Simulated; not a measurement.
Two isomers of C4H7B: A = `BC(C)=C=C`, B = `BC=C1CC1`.

Computed with an electronic-structure code on PBE0-D4/def2-TZVP structures; ΔE is electronic, products minus reactants. CCSD(T)/CBS is the MP2 limit (def2-TZVPP, def2-QZVPP) plus CCSD(T) − MP2 in def2-TZVPP, frozen cores. DFT in def2-TZVPP. B3LYP here is the variant with VWN-RPA as its local correlation; programs differ in this.

A:

```xyz
12

B    -0.588    0.271   -1.631
C     0.141    0.084   -0.294
C     1.629    0.278   -0.135
C    -0.622   -0.256    0.723
C    -1.397   -0.591    1.708
H     0.026    0.593   -2.609
H    -1.768    0.098   -1.696
H     1.917    1.284   -0.452
H     1.955    0.134    0.896
H     2.173   -0.424   -0.771
H    -1.872    0.163    2.327
H    -1.593   -1.633    1.935
```

B:

Z-matrix (Å, degrees):
```
C
C 1 1.528
C 1 1.455 2 58.4
H 1 1.085 2 118.0 3 107.8
H 1 1.085 2 118.0 3 -107.8
H 2 1.085 1 118.1 3 107.7
H 2 1.085 1 118.1 3 -107.7
C 3 1.335 1 147.5 2 179.9
B 8 1.526 3 120.7 1 0.0
H 8 1.089 3 116.9 1 -179.9
H 9 1.198 8 119.3 3 0.1
H 9 1.198 8 121.4 3 -179.9
```

(1) Which is lower in electronic energy at CCSD(T)/CBS, and by how much? (Estimate.)

(2) Give E(B) − E(A) in kcal/mol with MP2/def2-TZVPP, CCSD/def2-TZVPP, PBE0-D4, HF/def2-TZVPP, CCSD(T)/def2-TZVPP, B3LYP-D4, B3LYP. (An estimate is asked.)

Largest T1 diagnostic: 0.012.

Answers

(1) The calculation gave: A, by 7.8 kcal/mol.

(2) The calculation gave: MP2/def2-TZVPP 6.2, CCSD/def2-TZVPP 7.4, PBE0-D4 4.8, HF/def2-TZVPP 8.6, CCSD(T)/def2-TZVPP 7.8, B3LYP-D4 9.5, B3LYP 9.4. None reverses the order clearly.

From PBE to PBE0 (25 % exact exchange), in def2-TZVPP and without D4, E(B) − E(A) moves by −1.9 kcal/mol. In def2-TZVPP, CCSD(T) changes the Hartree–Fock value by −0.8 kcal/mol (the triples alone add +0.4 kcal/mol) and MP2 changes it by −2.5 kcal/mol.

Wall-clock times of runs on species here (12 atoms): PBE0-D4/def2-TZVPP single point (2 runs), 1.9 to 2.2 s each; B3LYP-D4/def2-TZVPP single point (2 runs), 3.1 to 3.7 s each; MP2/def2-QZVPP single point (2 runs), 17 to 19 s each; PBE0-D4/def2-TZVP relaxation (2 runs), 19 s each; CCSD(T)/def2-TZVPP single point (2 runs), 90 s to 1.7 min each. They ran on 4 threads of Arm Neoverse V1 or Arm Neoverse V2. The hosts were shared, and the program was a development build.
